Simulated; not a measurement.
The francium ion Fr2+, configuration [Hg] 6p5.

Method: scalar-relativistic Kohn-Sham, PBE, spin-polarised, spherical densities, point nucleus; open shells are filled with parallel spins first (spin-orbit coupling, left out, can overturn this in heavy ions); computed with a radial shooting solver on a logarithmic mesh with Libxc functionals.

Energy parts (eV):
total: -660084.24
kinetic: 760638.32
electron-nucleus: -1657377.74
Hartree: 248285.35
exchange-correlation: -11630.17

Orbitals (lengths in bohr, moments of r in powers of bohr; <r^-3> diverges for s and p1/2):
orbital  occ.  eigenvalue (eV)   <1/r>      <r>       <r^4>  <r^-3>
1s up       1        -101436.7   111.6  0.01479   2.616e-07       -
1s down     1        -101436.7   111.6  0.01479   2.616e-07       -
2s up       1        -18569.66   26.25  0.06218  0.00003681       -
2s down     1        -18569.65   26.25  0.06218  0.00003681       -
2p up       3        -15691.75   22.50  0.05719  0.00003194   37620
2p down     3        -15691.73   22.50  0.05719  0.00003194   37620
3s up       1        -4592.848   9.709   0.1604    0.001307       -
3s down     1        -4592.831   9.709   0.1604    0.001307       -
3p up       3        -3782.161   8.639   0.1635    0.001506    8928
3p down     3        -3782.142   8.639   0.1635    0.001506    8928
3d up       5        -3020.046   8.064   0.1484    0.001158    1039
3d down     5        -3020.028   8.064   0.1484    0.001158    1039
4s up       1        -1123.551   4.211   0.3501     0.02740       -
4s down     1        -1123.523   4.211   0.3501     0.02740       -
4p up       3        -858.3365   3.747   0.3751     0.03737    2272
4p down     3        -858.3068   3.747   0.3751     0.03736    2272
4d up       5        -571.6431   3.380   0.3914     0.04835   237.7
4d down     5        -571.6099   3.380   0.3914     0.04835   237.7
4f up       7        -260.4448   3.019   0.3971     0.06420   51.09
4f down     7        -260.4085   3.019   0.3971     0.06419   51.10
5s up       1        -238.0065   1.842   0.7496      0.5581       -
5s down     1        -237.9286   1.842   0.7496      0.5579       -
5p up       3        -159.7397   1.589   0.8473      0.9421   485.3
5p down     3        -159.6652   1.589   0.8472      0.9402   485.3
5d up       5         -73.7721   1.273    1.033       2.321   38.34
5d down     5         -73.6334   1.275    1.031       2.296   38.45
6s up       1         -44.1685  0.7479    1.736       16.39       -
6s down     1         -43.5229  0.7508    1.732       16.31       -
6p up       3         -27.1556  0.5940    2.145       39.63   67.71
6p down     2         -26.4277  0.5934    2.151       40.44   67.74

The highest occupied level is 6p down at -26.428 eV. The density falls to 0.001 e/bohr^3 at r = 3.97 bohr. Spin moment in Bohr magnetons: 1. Summed over all electrons, <r^2> = 57.01 bohr^2, which gives a Langevin (diamagnetic) susceptibility term of -45.2 x 10^-6 cm^3/mol. For comparison, the ionisation energy in NIST's Atomic Spectra Database is 34 eV (semi-empirical). In exact Kohn-Sham theory the highest level is minus the ionisation energy, but local and semilocal functionals leave it too shallow, through self-interaction and a potential that decays too fast; potentials with the right tail come closer.

The run behind this needed 0.44 s of wall time on one thread (processor not recorded).
